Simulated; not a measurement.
Minus the highest occupied eigenvalue as an estimate of the ionisation energy, Hg40+ to Hg59+. The LB94 potential has the -1/r tail that LDA and GGA lack but no energy functional. All-electron calculation, non-relativistic Kohn-Sham, LB94 model potential, spin-polarised, spherical densities, point nucleus; open shells are filled with parallel spins first (spin-orbit coupling, left out, can overturn this in heavy ions); relativity is left out, which matters for an element this heavy. Program: a radial shooting solver on a logarithmic mesh with Libxc functionals.

| species | configuration | HOMO | -e(HOMO) (eV) | <r> (bohr) | IE, NIST (eV) | kind |
|---|---|---|---|---|---|---|
| Hg40+ | [Kr] 4d4 | 4d up | 1910.7 | 0.382 | 1928 | theory |
| Hg41+ | [Kr] 4d3 | 4d up | 1970.7 | 0.379 | 1989 | theory |
| Hg42+ | [Kr] 4d2 | 4d up | 2031.2 | 0.376 | 2052 | theory |
| Hg43+ | [Kr] 4d1 | 4d up | 2092.3 | 0.374 | 2113 | theory |
| Hg44+ | [Kr] | 4p | 2322.8 | 0.385 | 2354 | theory |
| Hg45+ | [Ar] 3d10 4s2 4p5 | 4p down | 2382.9 | 0.383 | 2412 | theory |
| Hg46+ | [Ar] 3d10 4s2 4p4 | 4p down | 2443.4 | 0.380 | 2478 | theory |
| Hg47+ | [Ar] 3d10 4s2 4p3 | 4p up | 2510.1 | 0.379 | 2539 | theory |
| Hg48+ | [Ar] 3d10 4s2 4p2 | 4p up | 2571.5 | 0.377 | 2745 | theory |
| Hg49+ | [Ar] 3d10 4s2 4p1 | 4p up | 2633.3 | 0.375 | 2815 | theory |
| Hg50+ | [Ar] 3d10 4s2 | 4s | 2788.9 | 0.378 | 2981 | theory |
| Hg51+ | [Ar] 3d10 4s1 | 4s up | 2852.5 | 0.376 | 3050 | semi-emp. |
| Hg52+ | [Ar] 3d10 | 3d | 5054.5 | 0.162 | 5055 | theory |
| Hg53+ | [Ar] 3d9 | 3d down | 5193.8 | 0.161 | 5191 | theory |
| Hg54+ | [Ar] 3d8 | 3d down | 5334.2 | 0.160 | 5335 | theory |
| Hg55+ | [Ar] 3d7 | 3d down | 5475.6 | 0.158 | 5490 | theory |
| Hg56+ | [Ar] 3d6 | 3d down | 5617.9 | 0.157 | 5636 | theory |
| Hg57+ | [Ar] 3d5 | 3d up | 5792.1 | 0.156 | 5780 | theory |
| Hg58+ | [Ar] 3d4 | 3d up | 5939.1 | 0.155 | 6041 | theory |
| Hg59+ | [Ar] 3d3 | 3d up | 6087.2 | 0.154 | 6192 | theory |

Reference values: NIST Atomic Spectra Database (exp. = measured, semi-emp. = semi-empirical, theory = theoretical value adopted there). Relativity is left out here, which matters for elements this heavy. Open shells are spherical and high-spin; term and fine-structure splittings are not resolved. For the highly charged ions the gap to NIST does not measure LB94 alone. Relativity, which these runs lack, binds the s electron of Hg51+ more strongly by about 110 eV (Dirac minus Schroedinger energy of a one-electron ion with the same level; inner penetration adds to it), while NIST minus -e(HOMO) is 197.36 eV. Steps in the NIST column where removal passes from j = l + 1/2 to j = l - 1/2 have no counterpart in these runs.

Timing: 20 timed runs behind this took 0.13 to 0.19 s of wall time each (median 0.16 s), on one thread (processor not recorded).
